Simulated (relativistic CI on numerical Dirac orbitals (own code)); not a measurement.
Forbidden lines of Sg⁵⁺

Computed by Dirac-Coulomb-Breit CI, KLI orbitals optimised for each configuration, model QED, valence Slater integrals scaled by 0.85, P86 correlation energy added to each configuration (own radial code, finite nucleus).

CI space (outside the closed core [Xe] 4f14 5d10): 5f14 6s2 6p6 6d, 5f14 6s2 6p6 7s, 5f14 6s2 6p6 7p, 5f14 6s2 6p6 6f, 5f14 6s2 6p6 6g, 5f14 6s2 6p6 8s, 5f14 6s2 6p6 7d, 5f14 6s2 6p5 6d2, 5f14 6s2 6p6 8p, 5f13 6s2 6p6 6d2, 5f13 6s2 6p6 6d 7s, 5f14 6s2 6p6 7f, 5f14 6s2 6p6 9s, 5f14 6s2 6p6 8d, 5f14 6s2 6p6 9p, 5f14 6s2 6p5 6d 6f, 5f13 6s2 6p6 6d 7p, 5f14 6s2 6p5 6d 7s, 5f14 6s2 6p5 6d 6g, 5f13 6s2 6p6 6d 6f, 5f14 6s2 6p5 6d 7p, 5f13 6s2 6p6 6d 8s, 5f14 6s 6p6 6d2, 5f13 6s2 6p6 6d 7d. Double excitations out of closed p, d and f shells are left out; levels of such configurations are missing from the list, as are those of other unlisted configurations, and high levels can miss mixing partners.

```csv
λ vac (nm),Lower,Upper,Type,A (s⁻¹),log gf
213.66,5f13 6s2 6p6 6d2 2I°_11/2 [14],5f13 6s2 6p6 6d 7s 2H°_9/2 [73],E2,4.88e+01,-6.48
259.15,5f14 6s2 6p6 6d 2D_3/2 [1],5f14 6s2 6p6 7s 2S_1/2 [3],E2,6.28e+01,-6.90
284.78,5f13 6s2 6p6 6d2 4F°_9/2 [16],5f13 6s2 6p6 6d2 2G°_9/2 [70],M1,2.78e+01,-6.47
327.86,5f13 6s2 6p6 6d2 4I°_13/2 [21],5f13 6s2 6p6 6d2 2H°_11/2 [67],M1,6.75e+01,-5.88
335.09,5f13 6s2 6p6 6d2 4H°_11/2 [23],5f13 6s2 6p6 6d2 2G°_9/2 [70],M1,2.68e+02,-5.35
341.08,5f13 6s2 6p6 6d2 4I°_13/2 [21],5f13 6s2 6p6 6d2 4I°_11/2 [66],M1,2.33e+02,-5.31
350.82,5f13 6s2 6p6 6d2 2I°_11/2 [14],5f13 6s2 6p6 6d2 4I°_9/2 [43],M1,2.41e+02,-5.35
362.70,5f13 6s2 6p6 6d2 4H°_11/2 [23],5f13 6s2 6p6 6d2 4I°_11/2 [66],M1,4.40e+01,-5.98
379.04,5f13 6s2 6p6 6d2 2I°_11/2 [14],5f13 6s2 6p6 6d2 2G°_9/2 [38],M1,4.40e+01,-6.02
427.27,5f13 6s2 6p6 6d2 4H°_11/2 [23],5f13 6s2 6p6 6d2 2I°_13/2 [57],M1,4.54e+01,-5.76
439.70,5f13 6s2 6p6 6d2 2H°_9/2 [26],5f13 6s2 6p6 6d2 2G°_9/2 [60],M1,4.17e+01,-5.92
534.69,5f13 6s2 6p6 6d2 2I°_11/2 [14],5f13 6s2 6p6 6d2 4G°_11/2 [30],M1,2.39e+01,-5.91
552.25,5f13 6s2 6p6 6d2 4I°_13/2 [21],5f13 6s2 6p6 6d2 4I°_15/2 [46],M1,6.46e+01,-5.33
561.45,5f13 6s2 6p6 6d2 2I°_11/2 [14],5f13 6s2 6p6 6d2 2H°_9/2 [26],M1,2.27e+01,-5.97
587.73,5f13 6s2 6p6 6d2 4H°_9/2 [15],5f13 6s2 6p6 6d2 2H°_9/2 [26],M1,4.04e+01,-5.68
662.08,5f14 6s2 6p6 6d 2D_3/2 [1],5f14 6s2 6p6 6d 2D_5/2 [2],M1,3.73e+01,-5.83
729.98,5f13 6s2 6p6 6d2 4H°_9/2 [15],5f13 6s2 6p6 6d2 4H°_11/2 [23],M1,4.56e+01,-5.36
737.39,5f13 6s2 6p6 6d2 4I°_9/2 [43],5f13 6s2 6p6 6d2 4I°_11/2 [66],M1,4.63e+01,-5.34
747.45,5f13 6s2 6p6 6d2 4F°_7/2 [10],5f13 6s2 6p6 6d2 4F°_9/2 [16],M1,2.89e+01,-5.62
784.43,5f13 6s2 6p6 6d2 2I°_11/2 [14],5f13 6s2 6p6 6d2 4I°_13/2 [21],M1,4.62e+01,-5.22
```

Terms are leading LS components. Brackets give the number of a level in order of energy, since labels repeat. The list gives strong lines, with weight on those to low levels, among the lowest 338 of 1074 levels, so that lines to higher ones, which can be the strongest, are missing. Levels whose partners in the same complex of configurations lie outside the list can be far off, and so can their lines. Rates are taken at the computed energies, electric ones in the length gauge.

At this charge configurations can still be misplaced by up to about 7 % of their energy. Levels and lines within the n = 5 or 6 shells can be off by up to 10 % or somewhat more, and those that change n by about 2 %, since core polarisation is missing. Levels that differ in their count of f electrons can be misplaced by several ten thousand cm⁻¹, since the correlation energy of f electrons is missing or only estimated; rates across such gaps can be off by orders of magnitude.

LS names give the leading component of a level, which can be under half, so a name can repeat, a term be missing and a line seem to break the LS rules.

Timing: the calculation behind this took 4.3 s (wall time) on one thread of Arm Neoverse V1. The host was shared, so the time is rough.
